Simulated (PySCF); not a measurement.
# How methods differ on the ionisation energy of Bh⁸⁹⁺

Bh⁸⁹⁺ [Ar] (1S) → Bh⁹⁰⁺ [Ne] 3s2 3p5 (2P), as a difference of total energies. All numbers are calculated (PySCF 2.14, scalar relativity by spin-free X2C-1e, in an even-tempered Gaussian basis (16 s from 36 bohr⁻², ratio 2.5; 13 p from 47 bohr⁻², ratio 2.5; 4 d from 180 bohr⁻², ratio 2.7; 4 f from 280 bohr⁻², ratio 2.7)). Correlated levels: outer shells: 1s2 frozen; virtual orbitals above 40 to 60 times the deepest correlated orbital energy dropped. The calculations carry no spin-orbit coupling.

| method | ionisation energy (eV) |
| --- | --- |
| UHF | 14538.3 |
| MP2 (outer shells) | 14539.9 |
| SCS-MP2 (outer shells) | 14539.7 |
| CCSD (outer shells) | 14539.9 |
| CCSD(T) (outer shells) | 14539.9 |

A first-order spin-orbit estimate (lowest level to lowest level, LS coupling) adds -629.5 eV.

Breit and QED terms and the two-electron picture change are absent.

For comparison: 13900 ± 300 eV (theoretical estimate listed by NIST; NIST Atomic Spectra Database, ionization energies).
